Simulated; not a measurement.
Consider the formal exchange of groups at the As–Al bond: `C[AsH][AlH2]` + `C[SiH3]` → `C[AsH]C[SiH3]` + `[AlH3]`.

Isolated molecules relaxed with PBE0-D4/def2-TZVP; ΔE leaves out vibrations. CCSD(T)/CBS adds triple-zeta CCSD(T) − MP2 to the extrapolated MP2 energy (def2 sets, frozen cores). This one scheme is used for every species. DFT in def2-TZVPP. B3LYP here is the variant with VWN-RPA as its local correlation; programs differ in this. For As outer-core shells are correlated without core-valence functions, which leaves a few kJ/mol of doubt a bond. Scalar relativity is left out up to krypton. Each species was taken in one conformer, which may not be the lowest.

| level | ΔE (kJ/mol) |
| --- | --- |
| B3LYP | 87.8 |
| RPA@PBE/def2-TZVPP | 69.4 |

Q: What does CCSD(T)/CBS give? (Estimate.)

A: The calculation gave: +79.6 kJ/mol. The listed levels differ from it by 8.2, -10.2 kJ/mol.

Largest T1 diagnostic among the species: 0.011.

In def2-TZVPP, CCSD(T) changes the Hartree–Fock value by −5.3 kJ/mol (the triples alone add −0.7 kJ/mol) and MP2 changes it by −6.9 kJ/mol. The D4 term adds −7.1 kJ/mol with B3LYP and −3.9 kJ/mol with PBE0; it sums over pairs of atoms, weighted by their polarisabilities, and B3LYP, whose exchange is more repulsive, gets the larger term.

CCSD(T)/CBS has its own doubt, a few kJ/mol and more with outer-core shells, so smaller differences from it don't rank the levels.

Wall times of runs on species here (4 to 13 atoms): PBE0-D4/def2-TZVPP single point (4 runs), 0.35 to 6 s each; PBE0-D4/def2-TZVP relaxation (4 runs), 1.1 to 64 s each; CCSD(T)/def2-TZVPP single point (4 runs), 0.85 s to 4.1 min each; PBE0-D4/def2-TZVP vibrational analysis (4 runs), 6 s to 3.7 min each. They ran on 2 to 4 threads of Arm Neoverse V2 or virtual AMD Turin (where recorded). Some hosts were shared with other jobs. The program was a development build.
